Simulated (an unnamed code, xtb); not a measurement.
**Ranking isomers of C4H10GeO**

10 gas-phase structures of C4H10GeO, from a drawn sample of its isomers (lower ones may exist). Each was relaxed with GFN2-xTB; where two conformers were screened, the lower at r2SCAN-D4/def2-SVP is listed:

A. `C=C([CH2][GeH3])OC`, a singlet
B. `C/C=C(/C)[O][GeH3]`, a singlet
C. `CC/C=C\[O][GeH3]`, a singlet
D. `C=[CH][GeH2][O]CC`, a singlet
E. `C/C=C\C[O][GeH3]`, a singlet
F. `C/C=C/[O][GeH2][CH3]`, a singlet
G. `C[CH2][GeH2][C](C)=O`, a singlet
H. `CC[C](=O)[GeH2][CH3]`, a singlet
I. `C[O][GeH2][CH]1CC1`, a singlet
J. `CC(=O)[C@H](C)[GeH3]`, a singlet

Task: Which do you expect lowest at r2SCAN-D4/def2-SVP, and how would the others follow?

Result: Calculated order at r2SCAN-D4/def2-SVP: J (0.0), F (2.7), H (8.5), G (18.8), B (23.9), C (40.7), D (51.4), I (68.1), E (75.5), A (98.0) kJ/mol. Less than 1 kcal/mol parts J and F, so the order within that pair means little. CCSD(T)/def2-SVP + ΔMP2/def2-TZVPP after further relaxation puts F lowest instead.

Energies above the lowest of each column, in kJ/mol; the last columns are at PBE-D3(BJ)/def2-SVP geometries and were run for some of them only (a dash: not run or not comparable):

```tsv
structure	GFN2-xTB	HF/STO-3G	r2SCAN-D4/def2-SVP	PBE-D3(BJ)/def2-SVP	CCSD(T)/def2-SVP + ΔMP2/def2-TZVPP
J	45.6	15.4	0.0	0.0	6.9
F	23.5	14.4	2.7	7.0	0.0
H	84.3	0.0	8.5	12.1	16.6
G	96.0	10.4	18.8	17.5	23.3
B	0.0	42.5	23.9	23.2	24.2
C	25.1	46.7	40.7	42.5	–
D	85.7	64.8	51.4	–	–
I	62.2	48.3	68.1	–	–
E	53.9	93.3	75.5	–	–
A	87.6	78.4	98.0	–	–
```

CCSD(T)/def2-SVP + ΔMP2/def2-TZVPP puts F lowest of those it was run on; GFN2-xTB picks B, HF/STO-3G picks H, r2SCAN-D4/def2-SVP picks J, PBE-D3(BJ)/def2-SVP picks J. CCSD(T)/def2-SVP + ΔMP2/def2-TZVPP orders those it was run on as F (0.0), J (6.9), H (16.6), G (23.3), B (24.2) kJ/mol. Less than 1 kcal/mol parts G and B, so the order within that pair means little. Flexible structures stand in one conformer each, not always the lowest. Frequencies (GFN2-xTB) were run for B, F, G, H, J alone. The ΔMP2 step shifts differences by up to 17.5 kJ/mol, which makes them less sure. ΔMP2 is the change of the MP2 energy from the smaller to the larger basis.

Over these structures GFN2-xTB departs from r2SCAN-D4/def2-SVP by 33.1 kJ/mol on average once a common shift is removed. The r2SCAN-D4/def2-SVP energy: about 1.2 s on a shared host (unnamed code, xtb 6.7.1).

Hardware for the timed runs behind this: 4 threads of Intel Xeon Platinum 8375C (Ice Lake). The machines were shared with other jobs. The unnamed code was a development build.
